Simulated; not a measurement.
Neutral nobelium, configuration [Rn] 5f14 7s2.

Method: scalar-relativistic Kohn-Sham, XLYP, spin-polarised, spherical densities, finite nucleus; Fermi nuclear charge, rms radius 5.9 fm (estimated from 0.836 A^(1/3) + 0.57 fm); computed with a radial shooting solver on a logarithmic mesh with Libxc functionals.

Energy parts (hartree):
total: -36544.6883
kinetic: 45162.3737
electron-nucleus: -94542.1286
Hartree: 13409.5977
exchange-correlation: -574.5311

Orbitals (lengths in bohr, moments of r in powers of bohr; r(max) is where P^2 peaks; r(90%) holds 90 % of the orbital's charge):
orbital,occ.,eigenvalue (hartree),r(max),<r^4>,r(90%),<1/r>
1s,2,-5510.833,0.006633,1.105e-07,0.0218,149.8
2s,2,-1073.689,0.04084,0.00001431,0.0765,35.40
2p,6,-854.7625,0.03612,0.00001473,0.0770,27.63
3s,2,-279.5832,0.1166,0.0005036,0.186,12.89
3p,6,-220.1932,0.1221,0.0006586,0.199,10.75
3d,10,-176.6896,0.1004,0.0005176,0.188,9.833
4s,2,-75.18691,0.2584,0.009679,0.386,5.651
4p,6,-55.87597,0.2815,0.01431,0.426,4.814
4d,10,-39.29693,0.2839,0.01751,0.450,4.337
4f,14,-22.74625,0.2420,0.01737,0.451,3.996
5s,2,-17.34108,0.5235,0.1542,0.768,2.629
5p,6,-11.10758,0.5883,0.2662,0.881,2.218
5d,10,-5.37818,0.6543,0.5093,1.04,1.865
5f,14,-0.20565,0.7846,5.180,1.72,1.278
6s,2,-2.33202,1.096,3.859,1.72,1.104
6p,6,-0.93555,1.352,12.18,2.29,0.8249
7s,2,-0.14957,3.088,439.2,5.65,0.3320

The highest occupied level is 7s at -4.070 eV. For comparison, the ionisation energy in NIST's Atomic Spectra Database is 6.626 eV (measured). In exact Kohn-Sham theory the highest level is minus the ionisation energy, but local and semilocal functionals leave it too shallow, through self-interaction and a potential that decays too fast; potentials with the right tail come closer. The density falls to 0.001 e/bohr^3 at r = 4.94 bohr. The electron density at the nucleus is 1.638e+07 e/bohr^3 (large components only). Summed over all electrons, <r^2> = 85.03 bohr^2, which gives a Langevin (diamagnetic) susceptibility term of -67.3 x 10^-6 cm^3/mol.

Beside tabulated values, note that scalar-relativistic runs lack spin-orbit coupling.

The run behind this needed 0.41 s of wall time on one thread (processor not recorded).
